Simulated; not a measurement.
C3H7BO, SMILES `B/C(O)=C/C`. Total charge 0; spin multiplicity 1. The geometry is a stationary point of PBE0-D4/def2-TZVP. It is one conformer, not always the lowest.

```xyz
12

B     1.762    0.945   -0.404
C     0.311    0.564   -0.143
O    -0.699    1.491   -0.176
C    -0.008   -0.720    0.130
C    -1.371   -1.234    0.405
H     2.609    0.105   -0.366
H     2.058    2.084   -0.648
H    -0.311    2.345   -0.382
H     0.817   -1.422    0.147
H    -2.117   -0.442    0.356
H    -1.638   -2.017   -0.313
H    -1.413   -1.699    1.395
```

(1) What is the dipole moment at r2SCAN/def2-TZVPP? (Best estimate.)

(2) And with PBE, B3LYP, ωB97M-V? (Estimate.)

(3) Give the Mulliken charges with r2SCAN, B3LYP, PBE in def2-TZVPP. (An estimate is asked.)

Answers

(1) The program gave: 0.50 D, with components (-0.42, -0.26, 0.10) D in this frame, pointing from negative to positive charge.

(2) The program gave: PBE 0.61 D, B3LYP 0.39 D, ωB97M-V 0.27 D.

(3) The program gave:
| atom | r2SCAN | B3LYP | PBE |
| --- | --- | --- | --- |
| B1 | -0.07 | -0.15 | -0.15 |
| C2 | 0.12 | 0.16 | 0.15 |
| O3 | -0.33 | -0.30 | -0.26 |
| C4 | -0.07 | -0.11 | -0.11 |
| C5 | -0.12 | -0.22 | -0.23 |
| H6 | 0.00 | 0.02 | 0.01 |
| H7 | -0.02 | 0.01 | -0.01 |
| H8 | 0.21 | 0.20 | 0.20 |
| H9 | 0.10 | 0.12 | 0.11 |
| H10 | 0.07 | 0.10 | 0.10 |
| H11 | 0.06 | 0.09 | 0.09 |
| H12 | 0.06 | 0.09 | 0.09 |

B3LYP here is the variant with VWN-RPA as its local correlation; programs differ in this.

Wall times of runs on this molecule (12 atoms): PBE0-D4/def2-TZVPP single point, 2.7 s; wB97M-V/def2-TZVPP single point, 11 s; PBE0-D4/def2-TZVP relaxation, 96 s. They ran on 4 threads of Arm Neoverse V1. The hosts were shared, and the program was a development build.
